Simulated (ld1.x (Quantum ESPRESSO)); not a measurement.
## Scattering properties, ultrasoft potential for ytterbium

ld1.x (Quantum ESPRESSO) 7.5 input, shortened:

```
&input
   title='Yb', zed=70., rel=1, dft='PBE', iswitch=3,
   config='[Xe] 4f14 5d0 6s1.75 6p0.25'
 /
 &inputp
   pseudotype=3, tm=.true., lloc=-2, rcloc=3.70,
   nlcc=.false.,
   which_augfun='PSQ', rmatch_augfun=1.00
 /
8
5S  1  0   2.00   0.00  1.55  1.65  0.0
6S  2  0   1.75   0.00  1.55  1.65  0.0
5P  2  1   6.00   0.00  1.95  2.50  0.0
6P  3  1   0.25   0.00  1.95  2.50  0.0
5D  3  2   0.00   0.00  3.35  4.05  0.0
5D  3  2   0.00   1.05  3.35  4.05  0.0
4F  4  3  14.00   0.00  1.15  1.30  0.0
4F  4  3   0.00   0.55  1.15  1.30  0.0
 &test
   configts(1)='4f14 5s2 5p6 5d0 6s1.75 6p0.25'
 /
```

The phase is arctan(r·u′/u) with u = r·R(r), unwrapped; energies in Ry, scanned from -6 to 5 Ry. A pole is an energy at which the radial function vanishes at the test radius. The pseudo phase is shifted by a multiple of π to meet the all-electron one at the reference energy, and phase errors are pseudo minus all-electron; the curves can meet again beyond the range given. Levels narrower than the energy grid can be missing from the lists of poles. n/a: not evaluated, since a narrow level or a reset projector energy made the automatic matching unsafe.

| channel | radius (bohr) | reference energy (Ry) | poles, all-electron | poles, pseudo | unbroken range about the reference energy with phases within 0.05 rad | phase error 1 Ry above the reference energy (rad) |
| --- | --- | --- | --- | --- | --- | --- |
| s | 4.41 | -0.31 | 0.12, 2.90 | 0.12, 2.99 | below 1.1 | +0.005 |
| p | 4.41 | -0.10 | 0.74, 3.77 | 0.75, 3.98 | n/a | n/a |
| d | 4.41 | -0.07 | 0.12, 2.00 | 0.12, 2.14 | below 2.5 | +0.006 |
| f | 4.41 | -0.25 | 1.60, 4.06 | 1.61, 4.49 | below 2.3 | +0.001 |

Phases in the f channel:

```json
{"E (Ry)": "-6.00", "all-electron": "1.480", "pseudo": "1.480"}
{"E (Ry)": "-5.74", "all-electron": "1.478", "pseudo": "1.478"}
{"E (Ry)": "-5.48", "all-electron": "1.476", "pseudo": "1.476"}
{"E (Ry)": "-5.22", "all-electron": "1.474", "pseudo": "1.474"}
{"E (Ry)": "-4.96", "all-electron": "1.472", "pseudo": "1.472"}
{"E (Ry)": "-4.70", "all-electron": "1.469", "pseudo": "1.469"}
{"E (Ry)": "-4.44", "all-electron": "1.467", "pseudo": "1.467"}
{"E (Ry)": "-4.18", "all-electron": "1.464", "pseudo": "1.464"}
{"E (Ry)": "-3.92", "all-electron": "1.460", "pseudo": "1.460"}
{"E (Ry)": "-3.66", "all-electron": "1.457", "pseudo": "1.457"}
{"E (Ry)": "-3.40", "all-electron": "1.453", "pseudo": "1.453"}
{"E (Ry)": "-3.14", "all-electron": "1.449", "pseudo": "1.449"}
{"E (Ry)": "-2.88", "all-electron": "1.444", "pseudo": "1.444"}
{"E (Ry)": "-2.62", "all-electron": "1.438", "pseudo": "1.438"}
{"E (Ry)": "-2.36", "all-electron": "1.432", "pseudo": "1.432"}
{"E (Ry)": "-2.10", "all-electron": "1.425", "pseudo": "1.425"}
{"E (Ry)": "-1.84", "all-electron": "1.417", "pseudo": "1.417"}
{"E (Ry)": "-1.58", "all-electron": "1.407", "pseudo": "1.407"}
{"E (Ry)": "-1.32", "all-electron": "1.394", "pseudo": "1.394"}
{"E (Ry)": "-1.06", "all-electron": "1.379", "pseudo": "1.379"}
{"E (Ry)": "-0.80", "all-electron": "1.359", "pseudo": "1.359"}
{"E (Ry)": "-0.54", "all-electron": "1.331", "pseudo": "1.331"}
{"E (Ry)": "-0.28", "all-electron": "1.263", "pseudo": "1.263"}
{"E (Ry)": "-0.02", "all-electron": "1.238", "pseudo": "1.238"}
{"E (Ry)": "0.24", "all-electron": "1.115", "pseudo": "1.115"}
{"E (Ry)": "0.50", "all-electron": "0.784", "pseudo": "0.784"}
{"E (Ry)": "0.76", "all-electron": "-0.398", "pseudo": "-0.398"}
{"E (Ry)": "1.02", "all-electron": "-1.215", "pseudo": "-1.214"}
{"E (Ry)": "1.28", "all-electron": "-1.443", "pseudo": "-1.441"}
{"E (Ry)": "1.54", "all-electron": "-1.551", "pseudo": "-1.548"}
{"E (Ry)": "1.80", "all-electron": "-1.629", "pseudo": "-1.623"}
{"E (Ry)": "2.06", "all-electron": "-1.713", "pseudo": "-1.697"}
{"E (Ry)": "2.32", "all-electron": "-1.854", "pseudo": "-1.806"}
{"E (Ry)": "2.58", "all-electron": "-2.372", "pseudo": "-2.077"}
{"E (Ry)": "2.84", "all-electron": "-4.082", "pseudo": "-3.388"}
{"E (Ry)": "3.10", "all-electron": "-4.476", "pseudo": "-4.320"}
{"E (Ry)": "3.36", "all-electron": "-4.591", "pseudo": "-4.516"}
{"E (Ry)": "3.62", "all-electron": "-4.650", "pseudo": "-4.598"}
{"E (Ry)": "3.88", "all-electron": "-4.690", "pseudo": "-4.646"}
{"E (Ry)": "4.14", "all-electron": "-4.722", "pseudo": "-4.678"}
{"E (Ry)": "4.40", "all-electron": "-4.753", "pseudo": "-4.705"}
{"E (Ry)": "4.66", "all-electron": "-4.787", "pseudo": "-4.727"}
{"E (Ry)": "4.92", "all-electron": "-4.832", "pseudo": "-4.750"}
```

Cost: the calculation behind this took 3.5 s (wall time) on one thread (processor not recorded).
